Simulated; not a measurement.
The protactinium ion Pa40+, 51 electrons, occupied as [Kr] 4d10 4f5. Method: scalar-relativistic Kohn-Sham, PBE, spin-unpolarised, spherical densities, point nucleus; computed with a radial shooting solver on a logarithmic mesh with Libxc functionals.

X-ray form factor f0, the Fourier transform of the density (f0(0) = 51):

sin(theta)/lambda (1/angstrom)  f0 (electrons)
0.05                                    50.940
0.1                                     50.759
0.15                                    50.460
0.2                                     50.046
0.25                                    49.522
0.3                                     48.892
0.4                                     47.342
0.5                                     45.460
0.6                                     43.315
0.8                                     38.543
1                                       33.616
1.25                                    27.957
1.5                                     23.342
2                                       17.441

Time and hardware: the calculation behind this took 0.13 s on one thread (processor not recorded).
